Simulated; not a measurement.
Q: All-electron atom: Pu in [Rn] 5f6 7s2 (the NIST ground configuration). Calculated with a radial shooting solver on a logarithmic mesh with Libxc functionals: Dirac Kohn-Sham, PBE, spin-unpolarised, spherical densities, finite nucleus; open shells fill j = l - 1/2 first; Fermi nuclear charge, rms radius 5.8948 fm. Some entries of the table are withheld. Estimate them.

orbital  occ.  eigenvalue (hartree)  <1/r> (bohr^-1)
1s1/2       2             -4478.569            127.3
2s1/2       2             -843.2804            32.34
2p1/2       2             -814.7371            32.34
2p3/2       4             -658.1550            23.36
3s1/2       2             -214.2783            11.75
3p1/2       2             -201.0585            11.66
3p3/2       4             -164.7779            9.287
3d3/2       4             -143.6295            9.191
3d5/2       6             -136.3545            8.722
4s1/2       2                   (1)            5.039
4p1/2       2             -49.16395            4.932
4p3/2       4             -39.60283            4.116
4d3/2       4             -29.93154            3.938
4d5/2       6             -28.18439            3.774
4f5/2       6             -15.46132            3.515
4f7/2       8             -14.99754            3.453
5s1/2       2             -12.28496            2.250
5p1/2       2              -9.89419              (2)
5p3/2       4              -7.57556              (3)
5d3/2       4              -4.05960              (4)
5d5/2       6              -3.71509              (5)
6s1/2       2              -1.77566           0.9381
6p1/2       2              -1.08909           0.8262
6p3/2       4              -0.72938           0.6931
7s1/2       2                   (6)           0.3017
5f5/2       6              -0.07672           0.9688
5f7/2       0              -0.04033           0.9295

A: 
(1) 4s1/2 eigenvalue (hartree): -55.20572
(2) 5p1/2 <1/r> (bohr^-1): 2.139
(3) 5p3/2 <1/r> (bohr^-1): 1.834
(4) 5d3/2 <1/r> (bohr^-1): 1.611
(5) 5d5/2 <1/r> (bohr^-1): 1.548
(6) 7s1/2 eigenvalue (hartree): -0.14079

Timing: the run behind this took 0.32 s of wall time on one thread (processor not recorded).
